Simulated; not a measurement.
The numbers below are computed, except where a source is named.
Ru2+, 42 electrons, occupied as [Ar] 3d10 4s1 4p6 4d6 5p1 (not the ground configuration). Code: a radial shooting solver on a logarithmic mesh with Libxc functionals. Model: scalar-relativistic Kohn-Sham, exchange-only LDA, spin-polarised, spherical densities, finite nucleus; open shells are filled with parallel spins first (spin-orbit coupling, left out, can overturn this in heavy ions); Fermi nuclear charge, rms radius 4.4809 fm.

Normalised radial functions P(r) = r R(r), r in bohr:

| r | 4s down | 4d down | 5p up |
|---|---|---|---|
| 0.001319 | 0.0513 | 0.0000 | 0.0003 |
| 0.002032 | 0.0747 | 0.0000 | 0.0007 |
| 0.00313 | 0.1067 | 0.0000 | 0.0016 |
| 0.004821 | 0.1481 | 0.0001 | 0.0035 |
| 0.007426 | 0.1960 | 0.0003 | 0.0075 |
| 0.01144 | 0.2390 | 0.0010 | 0.0156 |
| 0.01762 | 0.2510 | 0.0032 | 0.0313 |
| 0.02714 | 0.1878 | 0.0100 | 0.0584 |
| 0.04181 | 0.0061 | 0.0293 | 0.0965 |
| 0.06439 | -0.2651 | 0.0782 | 0.1291 |
| 0.09919 | -0.4196 | 0.1804 | 0.1112 |
| 0.1516 | -0.1514 | 0.3323 | -0.0033 |
| 0.2335 | 0.4645 | 0.4440 | -0.1670 |
| 0.3596 | 0.5550 | 0.3024 | -0.1616 |
| 0.5539 | -0.3788 | -0.1948 | 0.1221 |
| 0.8532 | -1.1525 | -0.7441 | 0.3240 |
| 1.314 | -0.7945 | -0.8649 | 0.0191 |
| 2.024 | -0.2015 | -0.5523 | -0.5091 |
| 3.118 | -0.0157 | -0.1938 | -0.6301 |
| 4.803 | -0.0002 | -0.0304 | -0.2959 |
| 7.398 | 0.0000 | -0.0014 | -0.0442 |

4s down (empty): eigenvalue -99.570 eV, 3 radial nodes at r = 0.0423, 0.170, 0.480 bohr, <r> = 1.00 bohr, 90 % of the charge inside 1.46 bohr. 4d down: eigenvalue -25.602 eV, 1 radial node at r = 0.480 bohr, <r> = 1.46 bohr, 90 % of the charge inside 2.28 bohr. 5p up: eigenvalue -15.769 eV, 3 radial nodes at r = 0.150, 0.474, 1.33 bohr, <r> = 3.08 bohr, 90 % of the charge inside 4.47 bohr.

Timing: the calculation behind this took 0.24 s of wall time on one thread (processor not recorded).
